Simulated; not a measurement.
All-electron atom: the phosphorus ion P3+ in [Ne] 3s1.5 3d0.5 (fractional occupations, a model configuration).

Calculated with a radial shooting solver on a logarithmic mesh with Libxc functionals: Dirac Kohn-Sham, BLYP, spin-unpolarised, spherical densities, point nucleus; open shells fill j = l - 1/2 first.

Energy parts (hartree):
total: -339.49874
kinetic: 340.81667
electron-nucleus: -792.56328
Hartree: 134.40388
exchange-correlation: -22.15601

Orbitals (lengths in bohr, moments of r in powers of bohr):
| orbital | occ. | eigenvalue (hartree) | <r> |
|---|---|---|---|
| 1s1/2 | 2 | -78.18828 | 0.1036 |
| 2s1/2 | 2 | -7.86437 | 0.5183 |
| 2p1/2 | 2 | -6.08215 | 0.4809 |
| 2p3/2 | 4 | -6.04798 | 0.4831 |
| 3s1/2 | 1.5 | -1.70613 | 1.659 |
| 3p1/2 | 0 | -1.32946 | 1.825 |
| 3p3/2 | 0 | -1.32588 | 1.830 |
| 3d3/2 | 0.5 | -0.82811 | 2.206 |
| 3d5/2 | 0 | -0.82793 | 2.207 |
| 4s1/2 | 0 | -0.67495 | 3.701 |

The highest occupied level is 3d3/2 at -22.534 eV. The configuration is held as typed, so some empty levels lie below it. Summed over all electrons, <r^2> = 10.00 bohr^2, which gives a Langevin (diamagnetic) susceptibility term of -7.92 x 10^-6 cm^3/mol. The density falls to 0.001 e/bohr^3 at r = 3.29 bohr.

Run time: the calculation behind this took 0.08 s on one thread (processor not recorded).
